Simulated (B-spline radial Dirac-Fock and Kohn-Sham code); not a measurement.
X-ray form factors of curium in several charge states

The computed values come from a radial finite-basis atomic code: configuration-average Dirac-Fock orbitals.

Configurations: Cm⁶¹⁺ [Ar] 3d10 4s2 4p5; Cm⁶⁴⁺ [Ar] 3d10 4s2 4p2; Cm⁶⁶⁺ [Ar] 3d10 4s2; Cm⁷⁰⁺ [Ar] 3d8; Cm⁷¹⁺ [Ar] 3d7. The first column is f₀ of Cm⁶¹⁺, the others are differences from it.

| s (Å⁻¹) | Cm⁶¹⁺ | Δ Cm⁶⁴⁺ | Δ Cm⁶⁶⁺ | Δ Cm⁷⁰⁺ | Δ Cm⁷¹⁺ |
| --- | --- | --- | --- | --- | --- |
| 0 | 35.000 | -3.000 | -5.000 | -9.000 | -10.000 |
| 0.05 | 34.981 | -2.995 | -4.991 | -8.988 | -9.987 |
| 0.1 | 34.925 | -2.979 | -4.966 | -8.950 | -9.949 |
| 0.15 | 34.832 | -2.953 | -4.923 | -8.889 | -9.885 |
| 0.2 | 34.702 | -2.917 | -4.864 | -8.803 | -9.797 |
| 0.25 | 34.536 | -2.871 | -4.788 | -8.694 | -9.684 |
| 0.3 | 34.336 | -2.816 | -4.698 | -8.563 | -9.549 |
| 0.35 | 34.102 | -2.752 | -4.592 | -8.410 | -9.391 |
| 0.4 | 33.835 | -2.679 | -4.473 | -8.236 | -9.212 |
| 0.45 | 33.538 | -2.599 | -4.341 | -8.044 | -9.013 |
| 0.5 | 33.212 | -2.512 | -4.197 | -7.835 | -8.796 |
| 0.6 | 32.479 | -2.319 | -3.879 | -7.369 | -8.314 |
| 0.7 | 31.652 | -2.106 | -3.529 | -6.853 | -7.780 |
| 0.8 | 30.747 | -1.881 | -3.158 | -6.301 | -7.206 |
| 0.9 | 29.782 | -1.649 | -2.775 | -5.727 | -6.608 |
| 1 | 28.774 | -1.418 | -2.391 | -5.145 | -6.001 |
| 1.1 | 27.739 | -1.192 | -2.016 | -4.570 | -5.398 |
| 1.2 | 26.692 | -0.977 | -1.658 | -4.012 | -4.811 |
| 1.4 | 24.617 | -0.595 | -1.021 | -2.988 | -3.725 |
| 1.6 | 22.635 | -0.296 | -0.519 | -2.134 | -2.806 |
